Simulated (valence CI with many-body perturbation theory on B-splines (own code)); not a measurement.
E1 transitions of Sg100+

Computed by configuration interaction combined with many-body perturbation theory (CI+MBPT): four valence electrons over a frozen Dirac-Fock core [He], radial functions for each j: 11 s, 11 p, 9 d, 7 f, 5 g, 2 h, 1 i, with the one-electron correlation potential Σ1, the two-electron term Σ2, the three-electron term Σ3, Breit, model QED; selected CI, second order for the rest (own B-spline code, finite nucleus).

No measured spectrum was set against this ion. As an estimate, large intervals hold to a few tenths of a per cent, small ones and those within an open d or f shell to about a per cent. Among the levels kept, up to 270 cm⁻¹ of a level comes from second order outside the variational space, and about a tenth of that is noise between levels of different J, which matters for small intervals.

Lines 101 to 150 of 265 in falling wavelength, among levels below 282680 × 10³ cm⁻¹, chosen from the strongest by gf and those to the six lowest levels. Wavelengths and rates use the calculated energies. Electric multipoles are in the length gauge, E1 and E2 with the static RPA response of the core. Weak lines are less certain than strong ones. Lines between different terms over intervals too small for the method are left out, as are lines whose strength nearly cancels. The highest levels of a list are the least certain.

Levels are named by their leading jj configuration (3d3/2^4 stands for four electrons in 3d with j = 3/2), which in mixed levels can hold well under half, so a name can repeat and another be missing. Letters in brackets count levels of one name in rising energy.

| λ vac (nm) | Upper | Lower | A (s⁻¹) | S (a.u.) with core polarisation | S without |
| --- | --- | --- | --- | --- | --- |
| 0.1395 | (2p1/2^2 2p3/2^2) J=2 | (2s 2p1/2^2 2p3/2) J=1 | 4.51e+14 | 3.03e-03 | 3.03e-03 |
| 0.1393 | (2s 2p3/2^3) J=2 | (2s^2 2p3/2^2) J=2 | 4.65e+14 | 3.10e-03 | 3.10e-03 |
| 0.1392 | (2p1/2 2p3/2^3) J=1 | (2s 2p1/2 2p3/2^2) J=1 [b] | 1.78e+14 | 7.13e-04 | 7.13e-04 |
| 0.1391 | (2p1/2 2p3/2^3) J=1 | (2s 2p1/2 2p3/2^2) J=1 [a] | 6.74e+14 | 2.69e-03 | 2.69e-03 |
| 0.1391 | (2p1/2 2p3/2^3) J=1 | (2s 2p1/2 2p3/2^2) J=2 [b] | 1.29e+14 | 5.14e-04 | 5.15e-04 |
| 0.1391 | (2s 2p1/2 2p3/2 3p1/2) J=2 [b] | (2s^2 2p1/2 3p1/2) J=1 | 3.96e+13 | 2.62e-04 | 2.63e-04 |
| 0.1390 | (2p1/2 2p3/2^3) J=2 | (2s 2p1/2 2p3/2^2) J=1 [b] | 1.74e+14 | 1.15e-03 | 1.15e-03 |
| 0.1389 | (2p1/2 2p3/2^3) J=2 | (2s 2p1/2 2p3/2^2) J=1 [a] | 1.42e+14 | 9.38e-04 | 9.39e-04 |
| 0.1389 | (2p1/2 2p3/2^3) J=2 | (2s 2p1/2 2p3/2^2) J=2 [b] | 8.54e+14 | 5.65e-03 | 5.66e-03 |
| 0.1386 | (2s 2p3/2^3) J=1 | (2s^2 2p3/2^2) J=0 | 3.06e+14 | 1.21e-03 | 1.21e-03 |
| 0.1386 | (2p1/2 2p3/2^3) J=1 | (2s 2p1/2 2p3/2^2) J=0 | 1.54e+14 | 6.08e-04 | 6.08e-04 |
| 0.1385 | (2p3/2^4) J=0 | (2s 2p3/2^3) J=1 | 1.89e+15 | 2.47e-03 | 2.48e-03 |
| 0.1384 | (2s 2p1/2 2p3/2 3p1/2) J=2 [c] | (2s^2 2p1/2 3p1/2) J=1 | 5.90e+14 | 3.86e-03 | 3.86e-03 |
| 0.1383 | (2s 2p1/2 2p3/2 3s) J=1 [b] | (2s^2 2p1/2 3s) J=1 | 3.96e+14 | 1.55e-03 | 1.55e-03 |
| 0.1383 | (2s 2p1/2 2p3/2 3s) J=1 [b] | (2s^2 2p1/2 3s) J=0 | 1.42e+14 | 5.57e-04 | 5.58e-04 |
| 0.1383 | (2s 2p1/2 2p3/2 3s) J=0 | (2s^2 2p1/2 3s) J=1 | 5.38e+14 | 7.02e-04 | 7.02e-04 |
| 0.1383 | (2s 2p1/2^2 2p3/2) J=1 | (2s^2 2p1/2^2) J=0 | 6.30e+14 | 2.46e-03 | 2.47e-03 |
| 0.1382 | (2s 2p1/2 2p3/2^2) J=0 | (2s^2 2p1/2 2p3/2) J=1 | 4.81e+14 | 6.27e-04 | 6.28e-04 |
| 0.1380 | (2s 2p1/2 2p3/2 3s) J=2 [c] | (2s^2 2p1/2 3s) J=1 | 5.76e+14 | 3.74e-03 | 3.74e-03 |
| 0.1380 | (2s 2p1/2 2p3/2 3s) J=1 [c] | (2s^2 2p1/2 3s) J=1 | 1.80e+14 | 7.00e-04 | 7.01e-04 |
| 0.1379 | (2s 2p1/2 2p3/2 3s) J=1 [c] | (2s^2 2p1/2 3s) J=0 | 4.18e+14 | 1.62e-03 | 1.62e-03 |
| 0.1379 | (2s 2p1/2 2p3/2^2) J=2 [b] | (2s^2 2p1/2 2p3/2) J=2 | 8.71e+14 | 5.63e-03 | 5.64e-03 |
| 0.1379 | (2s 2p1/2 2p3/2^2) J=1 [a] | (2s^2 2p1/2 2p3/2) J=2 | 8.48e+13 | 3.29e-04 | 3.29e-04 |
| 0.1378 | (2p1/2^2 2p3/2^2) J=0 | (2s 2p1/2^2 2p3/2) J=1 | 9.62e+14 | 1.24e-03 | 1.24e-03 |
| 0.1378 | (2s 2p1/2 2p3/2^2) J=1 [b] | (2s^2 2p1/2 2p3/2) J=2 | 4.92e+14 | 1.90e-03 | 1.90e-03 |
| 0.1377 | (2s 2p1/2 2p3/2^2) J=2 [b] | (2s^2 2p1/2 2p3/2) J=1 | 7.37e+13 | 4.75e-04 | 4.75e-04 |
| 0.1377 | (2s 2p1/2 2p3/2^2) J=1 [a] | (2s^2 2p1/2 2p3/2) J=1 | 8.61e+14 | 3.33e-03 | 3.33e-03 |
| 0.1376 | (2s 2p1/2 2p3/2^2) J=1 [b] | (2s^2 2p1/2 2p3/2) J=1 | 1.64e+13 | 6.32e-05 | 6.32e-05 |
| 0.1372 | (2p1/2^2 2p3/2^2) J=2 | (2s 2p1/2^2 2p3/2) J=2 | 4.75e+14 | 3.02e-03 | 3.03e-03 |
| 0.1370 | (2s 2p3/2^3) J=1 | (2s^2 2p3/2^2) J=2 | 8.14e+14 | 3.10e-03 | 3.10e-03 |
| 0.1363 | (2p1/2 2p3/2^3) J=2 | (2s 2p1/2 2p3/2^2) J=3 | 2.33e+14 | 1.45e-03 | 1.46e-03 |
| 0.1358 | (2p1/2 2p3/2^3) J=1 | (2s 2p1/2 2p3/2^2) J=2 [a] | 2.82e+14 | 1.05e-03 | 1.05e-03 |
| 0.1334 | (2s^2 2p1/2 3s) J=1 | (2s^2 2p3/2^2) J=2 | 8.23e+07 | 2.89e-10 | 2.87e-10 |
| 0.1243 | (2s 2p1/2^2 3p1/2) J=1 | (2s^2 2p3/2^2) J=2 | 2.62e+08 | 7.45e-10 | 7.44e-10 |
| 0.1031 | (2s^2 2p1/2 3d3/2) J=2 | (2s^2 2p3/2^2) J=2 | 1.79e+10 | 4.84e-08 | 4.85e-08 |
| 0.1028 | (2s^2 2p1/2 3d3/2) J=1 | (2s^2 2p3/2^2) J=2 | 8.55e+06 | 1.38e-11 | 1.39e-11 |
| 0.09963 | (2s 2p1/2^2 3p3/2) J=2 | (2s^2 2p3/2^2) J=2 | 3.31e+06 | 8.07e-12 | 8.04e-12 |
| 0.09951 | (2s 2p1/2^2 3p3/2) J=1 | (2s^2 2p3/2^2) J=2 | 1.99e+09 | 2.91e-09 | 2.91e-09 |
| 0.09861 | (2s^2 2p1/2 3d5/2) J=3 | (2s^2 2p3/2^2) J=2 | 2.53e+08 | 8.38e-10 | 8.33e-10 |
| 0.09861 | (2s^2 2p1/2 3d5/2) J=2 | (2s^2 2p3/2^2) J=2 | 3.80e+09 | 8.99e-09 | 9.00e-09 |
| 0.07242 | (2s^2 2p1/2 3p1/2) J=1 | (2s 2p1/2^2 2p3/2) J=1 | 4.82e+11 | 2.71e-07 | 2.71e-07 |
| 0.07199 | (2p1/2 2p3/2^3) J=1 | (2s 2p1/2^2 2p3/2) J=1 | 6.84e+11 | 3.78e-07 | 3.78e-07 |
| 0.07198 | (2s^2 2p1/2 3p1/2) J=0 | (2s 2p1/2^2 2p3/2) J=1 | 2.62e+13 | 4.82e-06 | 4.81e-06 |
| 0.07194 | (2p1/2 2p3/2^3) J=2 | (2s 2p1/2^2 2p3/2) J=1 | 5.54e+10 | 5.09e-08 | 5.10e-08 |
| 0.07180 | (2s 2p3/2^3) J=2 | (2s^2 2p1/2 2p3/2) J=2 | 9.40e+10 | 8.59e-08 | 8.59e-08 |
| 0.07178 | (2s^2 2p1/2 3p1/2) J=1 | (2s 2p1/2^2 2p3/2) J=2 | 8.58e+11 | 4.70e-07 | 4.70e-07 |
| 0.07177 | (2s 2p1/2 2p3/2^2) J=1 [a] | (2s^2 2p1/2^2) J=0 | 4.76e+11 | 2.61e-07 | 2.61e-07 |
| 0.07175 | (2s 2p3/2^3) J=2 | (2s^2 2p1/2 2p3/2) J=1 | 5.89e+10 | 5.37e-08 | 5.38e-08 |
| 0.07174 | (2s 2p1/2 2p3/2^2) J=1 [b] | (2s^2 2p1/2^2) J=0 | 3.30e+10 | 1.80e-08 | 1.80e-08 |
| 0.07137 | (2p1/2 2p3/2^3) J=1 | (2s 2p1/2^2 2p3/2) J=2 | 1.18e+11 | 6.36e-08 | 6.37e-08 |

Timing: the run behind this took 2.6 min of wall time on one thread of Arm Neoverse V2. The host was shared with other jobs, which can slow a run.
